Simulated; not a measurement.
Reactions of `C[SiH2][S][SbH2]`.

Computed with an electronic-structure code on PBE0-D4/def2-TZVP structures; ΔE is electronic, products minus reactants. CCSD(T)/CBS adds triple-zeta CCSD(T) − MP2 to the extrapolated MP2 energy (def2 sets, frozen cores). This one scheme is used for every species. Functionals use def2-TZVPP. B3LYP here is the variant with VWN-RPA as its local correlation; programs differ in this. def2 core potentials past Kr. For Ga, Ge, Sb, Se, Te outer-core shells are correlated without core-valence functions, which leaves a few kJ/mol of doubt a bond. Scalar relativity is left out up to krypton. Each species was taken in one conformer, which may not be the lowest.

| reaction | B3LYP-D4 (kcal/mol) | r2SCAN-D4 (kcal/mol) | B2PLYP (kcal/mol) | CCSD/CBS(def2) (kcal/mol) | CCSD(T)/CBS(def2) (kcal/mol) |
| --- | --- | --- | --- | --- | --- |
| `C[SiH2][S][SbH2]` + `OCO` → `C[SiH2]OCO` + `[SH][SbH2]` | -6.4 | -5.5 | -7.0 | -5.9 | -5.1 |
| `C[SiH2][S][SbH2]` + `B[NH][AlH2]` → `C[SiH2]B[NH][AlH2]` + `[SH][SbH2]` | 22.6 | 22.8 | 23.6 | 23.8 | 23.9 |
| `C[SiH2][S][SbH2]` + `[CH3][GeH2][SH]` → `C[SiH2][GeH2][SH]` + `C[S][SbH2]` | 21.4 | 22.4 | 23.0 | 23.7 | 23.6 |
| `C[SiH2][S][SbH2]` + H₂Te → `C[SiH2][TeH]` + `[SH][SbH2]` | 1.0 | 0.9 | 0.6 | 0.5 | 0.8 |
| `C[SiH2][S][SbH2]` + `OB(O)O` → `C[SiH2]OB(O)O` + `[SH][SbH2]` | -8.2 | -7.0 | -8.5 | -7.9 | -6.9 |
| `C[SiH2][S][SbH2]` + `[Cl][GaH2]` → `[Cl][SbH2]` + `C[SiH2][S][GaH2]` | 2.3 | 2.5 | 3.0 | 2.7 | 2.7 |
| `C[SiH2][S][SbH2]` + `[SH][GaH2]` → `C[SiH2][S][GaH2]` + `[SH][SbH2]` | 0.1 | 0.3 | 0.5 | 0.3 | 0.4 |
| `C[SiH2][S][SbH2]` + `CC(N)=O` → `C[SiH2]C(N)=O` + `C[S][SbH2]` | 26.9 | 28.2 | 27.5 | 29.0 | 28.5 |
| `C[SiH2][S][SbH2]` + `O[BH][GaH2]` → `O[BH][SbH2]` + `C[SiH2][S][GaH2]` | -19.5 | -21.5 | -20.6 | -20.5 | -20.8 |
| `C[SiH2][S][SbH2]` + `CC[SeH]` → `CC[Se][SiH2]C` + `[SH][SbH2]` | 0.6 | 0.7 | 0.9 | 0.7 | 0.8 |

Largest T1 diagnostic: 0.015, for `C[SiH2]C(N)=O`.

Wall times of runs on species here (3 to 15 atoms): PBE0-D4/def2-TZVPP single point (23 runs), 0.25 to 8.5 s each on 2 to 4 threads, plus one NVIDIA H100 GPU for 2 of the runs; PBE0-D4/def2-TZVP vibrational analysis (15 runs), 1.5 s to 2.7 min each on 2 to 4 threads, plus one NVIDIA H100 GPU for one of the runs. They ran on various AMD EPYC, Arm Neoverse and Intel Xeon processors (where recorded). Some hosts and some GPUs were shared, and the program was a development build.
